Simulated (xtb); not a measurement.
xtb input (GFN1-xTB):

```bash
xtb mol.xyz --gfn 1 --sp --chrg 0 --uhf 1
```
mol.xyz:
```
8

Cl     1.84991504    -0.76642759    -0.00001380
C      0.25200671    -0.14301058    -0.00109351
C     -0.96586244    -0.86821928    -0.03586045
C     -1.99538078    -0.00418535    -0.02348100
O     -1.47980507     1.26820736     0.01853666
C     -0.12119950     1.16440325     0.03150831
H     -3.06525450    -0.09230935    -0.03849948
H      0.43775528     2.08199119     0.06400060
```

End of the output:

```
         :::::::::::::::::::::::::::::::::::::::::::::::::::::
         ::                     SUMMARY                     ::
         :::::::::::::::::::::::::::::::::::::::::::::::::::::
         :: total energy             -18.348370707653 Eh    ::
         :: gradient norm              0.024809461310 Eh/a0 ::
         :: HOMO-LUMO gap              3.907077597950 eV    ::
         ::.................................................::
         :: SCC energy               -18.523257334661 Eh    ::
         :: -> electrostatic           0.026140080584 Eh    ::
         :: repulsion energy           0.177893589312 Eh    ::
         :: dispersion energy         -0.003006962303 Eh    ::
         :: halogen bond corr.         0.000000000000 Eh    ::
         :: add. restraining           0.000000000000 Eh    ::
         :: total charge              -0.000000000000 e     ::
         :::::::::::::::::::::::::::::::::::::::::::::::::::::

           -------------------------------------------------
          |                Property Printout                |
           -------------------------------------------------

    * Orbital Energies and Occupations

         #    Occupation            Energy/Eh            Energy/eV
      -------------------------------------------------------------
         1        2.0000           -0.9170853             -24.9552
       ...           ...                  ...                  ...
         4        2.0000           -0.6980345             -18.9945
         5        2.0000           -0.6320612             -17.1993
         6        2.0000           -0.6209420             -16.8967
         7        2.0000           -0.6200169             -16.8715
         8        2.0000           -0.6049047             -16.4603
         9        2.0000           -0.5532367             -15.0543
        10        2.0000           -0.5341370             -14.5346
        11        2.0000           -0.5257758             -14.3071
        12        2.0000           -0.5100950             -13.8804
        13        2.0000           -0.4625527             -12.5867
        14        2.0000           -0.4516929             -12.2912
        15        2.0000           -0.4258316             -11.5875
        16        1.0000           -0.4013399             -10.9210 (HOMO)
        17                         -0.2577575              -7.0139 (LUMO)
Note: The following floating-point exceptions are signalling: IEEE_DENORMAL
normal termination of xtb
        18                         -0.2070335              -5.6337
        19                         -0.1903065              -5.1785
        20                         -0.1178710              -3.2074
        21                         -0.1083319              -2.9479
        22                         -0.0497396              -1.3535
        23                         -0.0459031              -1.2491
        24                         -0.0458131              -1.2466
        25                         -0.0086808              -0.2362
        26                          0.1242263               3.3804
        27                          0.1290197               3.5108
       ...                                ...                  ...
        33                          0.6590777              17.9344
      -------------------------------------------------------------
                  HL-Gap            0.1435825 Eh            3.9071 eV
             Fermi-level           -0.3715672 Eh          -10.1109 eV

  Mulliken/CM5 charges         n(s)   n(p)   n(d)
     1Cl   -0.10330 -0.10343   1.943  5.168 -0.007
     2C     0.07469  0.07436   1.065  2.860  0.000
     3C    -0.08824 -0.08809   1.219  2.869  0.000
     4C     0.18975  0.16411   1.006  2.804  0.000
     5O    -0.34239 -0.41858   1.698  4.644  0.000
     6C     0.16818  0.14335   1.002  2.830  0.000
     7H     0.04817  0.11138   0.952  0.000  0.000
     8H     0.05315  0.11690   0.947  0.000  0.000

Wiberg/Mayer (AO) data.
largest (>0.10) Wiberg bond orders for each atom

 ---------------------------------------------------------------------------
     #   Z sym  total        # sym  WBO       # sym  WBO       # sym  WBO
 ---------------------------------------------------------------------------
     1  17 Cl   1.125 --     2 C    1.001
     2   6 C    3.932 --     6 C    1.571     3 C    1.269     1 Cl   1.001
     3   6 C    3.134 --     4 C    1.663     2 C    1.269
     4   6 C    3.880 --     3 C    1.663     5 O    1.051     7 H    0.971
                             6 C    0.159
     5   8 O    2.315 --     6 C    1.071     4 C    1.051
     6   6 C    3.877 --     2 C    1.571     5 O    1.071     8 H    0.967
                             4 C    0.159
     7   1 H    1.009 --     4 C    0.971
     8   1 H    1.004 --     6 C    0.967
 ---------------------------------------------------------------------------

Topologies differ in total number of bonds
Writing topology from bond orders to xtbtopo.mol

 dipole moment from electron density (au)
     X       Y       Z
  -0.2897   0.2310   0.0031  total (Debye):    0.942

           -------------------------------------------------
          | TOTAL ENERGY              -18.348370707653 Eh   |
          | GRADIENT NORM               0.024809461310 Eh/α |
          | HOMO-LUMO GAP               3.907077597950 eV   |
           -------------------------------------------------

------------------------------------------------------------------------
------------------------------------------------------------------------
 total:
 SCF:
```
